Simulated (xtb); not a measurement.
Here is a job for xtb.
```
$ xtb mol.xyz --gfn 2 --uhf 1 --etemp 10000 --json

# file mol.xyz
10

C     -0.60019287    -1.32209793    -0.01120819
C      0.73500498    -1.08278056    -0.21295673
Si     0.98219806     0.72984330    -0.10194711
C     -0.79575565     1.03763847     0.21926233
C     -1.42349881    -0.18164949     0.22125698
H     -1.02610053    -2.31399529    -0.02366819
H      1.44596093    -1.86909775    -0.39704494
H      2.14030808     1.59040173    -0.22215297
H     -1.32017263     1.96256745     0.38398876
H     -2.48411462    -0.29434522     0.38801047
```

### Question
What is the computed partial charges in atom order (xtb with GFN2-xTB)?

### Answer
C1 -0.05, C2 -0.15, Si3 0.37, C4 -0.15, C5 -0.05, H6 0.02, H7 0.02, H8 -0.06, H9 0.02, H10 0.02

### Question
Predict the total energy (a free energy at this electronic temperature) from GFN2-xTB.

### Answer
-12.776720 Ha

### Question
What dipole moment does GFN2-xTB give?

### Answer
1.20 D
